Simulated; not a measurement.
Ga2H6 (SMILES [GaH3].[GaH3]), charge 0, multiplicity 1, relaxed at each level with the program; harmonic frequencies from differences of analytic forces, average atomic masses, frozen cores.

```json
[
 {"level": "HF/def2-TZVPP", "harmonic frequencies (cm⁻¹)": "236 238 387 469 492 688 722 784 813 863 1261 1324 1400 1566 2056 2061 2062 2069", "ZPE (eV)": "1.208", "cost over HF/def2-TZVPP (rough)": "×1"},
 {"level": "PBE/def2-TZVPP", "harmonic frequencies (cm⁻¹)": "206 222 401 443 465 624 641 699 718 719 1241 1282 1285 1470 1946 1949 1964 1971", "ZPE (eV)": "1.131", "cost over HF/def2-TZVPP (rough)": "×0.8"},
 {"level": "r2SCAN/def2-TZVPP", "harmonic frequencies (cm⁻¹)": "212 232 426 467 483 653 672 730 760 762 1289 1340 1341 1533 2012 2017 2027 2034", "ZPE (eV)": "1.177", "cost over HF/def2-TZVPP (rough)": "×1"},
 {"level": "B3LYP/def2-TZVPP", "harmonic frequencies (cm⁻¹)": "225 226 395 454 480 646 666 727 759 776 1242 1292 1322 1502 1993 1998 2006 2013", "ZPE (eV)": "1.161", "cost over HF/def2-TZVPP (rough)": "×1"},
 {"level": "CCSD(T)/cc-pVDZ", "harmonic frequencies (cm⁻¹)": "216 233 399 449 470 644 677 732 768 797 1242 1310 1369 1517 1989 1995 1996 2002", "ZPE (eV)": "1.166", "cost over HF/def2-TZVPP (rough)": "×1"},
 {"level": "CCSD(T)/cc-pVTZ", "harmonic frequencies (cm⁻¹)": "214 231 404 444 463 641 674 727 759 786 1237 1310 1364 1503 1984 1991 1993 2000", "ZPE (eV)": "1.161", "cost over HF/def2-TZVPP (rough)": "×10"}
]
```
